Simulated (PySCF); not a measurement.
## Dipole polarisabilities along group 16

Calculated with PySCF 2.14 for the ground configurations, without spin-orbit coupling: coupled response for Hartree-Fock and DFT. Mean α in bohr³, C₆ of like pairs in atomic units.

| species | α UHF | α PBE | α PBE0 | α recommended (Schwerdtfeger and Nagle) | C₆ UHF | C₆ PBE | C₆ PBE0 |
| --- | --- | --- | --- | --- | --- | --- | --- |
| O [He] 2s2 2p4 (aug-cc-pVQZ-DK, spin-free X2C) | 4.745 | 5.772 | 5.369 | 5.3 ± 0.2 | 13.85 | 17.68 | 16.18 |
| S [Ne] 3s2 3p4 (aug-cc-pVQZ-DK, spin-free X2C) | 19.11 | 21.01 | 20.08 | 19.4 ± 0.1 | 130.1 | 145.3 | 137.8 |
| Se [Ar] 3d10 4s2 4p4 (aug-cc-pVQZ-PP with ECP10MDF, ECP) | 25.20 | 28.17 | 26.74 | 28.9 ± 1 | 207.6 | 236.3 | 222.3 |
| Te [Kr] 4d10 5s2 5p4 (aug-cc-pVQZ-PP with ECP28MDF, ECP) | 38.15 | 41.40 | 39.58 | 38 ± 4 | 415.1 | 454.3 | 431.5 |
| Po [Xe] 4f14 5d10 6s2 6p4 (aug-cc-pVQZ-DK3, spin-free X2C) | 44.53 | n/a | n/a | 44 ± 4 | 541.9 | n/a | n/a |

Hartree-Fock lacks correlation. All values carry a basis error, and heavy open shells lack spin-orbit coupling.
